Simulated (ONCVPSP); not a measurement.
# fermium (Fm): ONCV pseudisation with PBE, fully relativistic reference atom.

fermium (Fm), optimised norm-conserving Vanderbilt (ONCV), made with ONCVPSP 4.0.1 (PBE, fully relativistic). Core [Xe] 4f14 5d10, reference 5f11 6s2 6p6 6d1 7s2. Waves: 6s+7s: rc 2.15 bohr, ncon 5, nbas 10, qcut 6.2 1/bohr, 3 projectors, debl 2.1 Ha; 6p: rc 1.60 bohr, ncon 3, nbas 6, qcut 5.5 1/bohr, 2 projectors, debl 0.8 Ha; 6d: rc 2.40 bohr, ncon 5, nbas 8, qcut 3.6 1/bohr, 2 projectors, debl 3.8 Ha; 5f: rc 0.95 bohr, ncon 4, nbas 8, qcut 11.1 1/bohr, local. Local part: the f channel. Core correction: none.

Open shells are filled in proportion to 2j + 1.

All-electron outer shells of the reference configuration (PBE, scalar-relativistic, ld1.x):

| shell | level (eV) | outermost node (bohr) | outermost maximum (bohr) |
| --- | --- | --- | --- |
| 5d | -142.21 | 0.37 | 0.68 |
| 6s | -64.33 | 0.66 | 1.13 |
| 6p | -28.20 | 0.76 | 1.38 |
| 5f | -9.73 | 0.37 | 0.81 |
| 7s | -4.88 | 1.48 | 3.03 |
| 6d | -1.60 | 0.90 | 2.16 |

Task: Does this generation succeed?

Result: No. ONCVPSP 4.0.1 stopped with "oncvpsp_r: lschvkbb convergence ERROR, n= 4 l= 3": the bound-state solver with the separable projectors failed.

The ONCVPSP run behind this lasted 2.2 s of wall time on one thread (processor not recorded).
